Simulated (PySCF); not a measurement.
NICS in rings of unrelated molecules.

Definitions: NICS(0) = −σiso at the ring centroid; NICS(1) = −σiso and NICS(1)zz = −σzz at ±1 Å along the ring normal z. Level: GIAO PBE0/pcSseg-1 (PySCF, non-relativistic, gas phase) on the GFN2-xTB geometries, one conformer each. Atom numbers follow the mapped SMILES.

Task: Order these rings by mean NICS(1)zz, lowest (most negative) first (ppm).
A. ring C5–C6–C7 in `[CH2:1]=[C:2]([CH3:3])[PH:4][CH:5]1[CH2:6][CH2:7]1`
B. ring C2–N3–C4–C5–P6 in `[CH3:1][c:2]1[nH:3][cH:4][cH:5][p:6]1`
C. ring C2–C3–C4–P5–C7–C8 in `[O:1]=[C:2]1[CH2:3][CH2:4][PH+:5]([PH2:6])[CH2:7][CH2:8]1` (charge +1)
D. ring C2–C3–P4–C6–C7 in `[CH3:1][C:2]1=[CH:3][P:4]([CH3:5])[CH2:6][CH2:7]1`
E. ring P5–C6–C7 in `[CH3:1][C:2]([CH3:3])([CH3:4])[P:5]1[CH:6]=[CH:7]1`

Result: B (-28.2), A (-22.9), E (-19.9), D (-3.0), C (4.3).

| SMILES | ring | NICS(0) | NICS(1) | NICS(1)zz | HOMA | rms pucker (Å) | ring atoms with four or more neighbours |
| --- | --- | --- | --- | --- | --- | --- | --- |
| Cc1[nH]ccp1 | 5-membered ring with N and P; formal bonds all aromatic | -12.9 | -11.1 | -28.2 | 0.83 | 0.00 | 0 |
| C=C(C)PC1CC1 | 3-membered carbocycle; formal bonds all single | -44.3 | -8.5 | -22.9 | – | 0.00 | 3 |
| CC(C)(C)P1C=C1 | 3-membered ring with P; formal bonds 1 double, 2 single | -25.6 | -9.3 | -19.9 | -1.01 | 0.00 | 0 |
| CC1=CP(C)CC1 | 5-membered ring with P; formal bonds 1 double, 4 single | -2.6 | -3.1 | -3.0 | – | 0.09 | 2 |
| O=C1CC[PH+](P)CC1 | 6-membered ring with P; formal bonds all single | -0.5 | -1.4 | 4.3 | – | 0.26 | 5 |

NICS(0) gives another order. The isotropic NICS(1) gives another order. HOMA uses Krygowski's 1993 parameters; it is left out where a ring has a four-coordinate atom, a triple bond, no multiple bond or a kind of bond without parameters. NICS(1) and NICS(1)zz are means over the two faces.

Time and hardware: 5 timed runs behind this (PBE0/pcSseg-1 NMR shielding; inputs of 12 to 19 atoms) took 10 s to 1.7 min of wall time each (median 68 s), on one thread of Intel Xeon 6975P-C (where recorded). Some hosts were shared, so the times are rough.
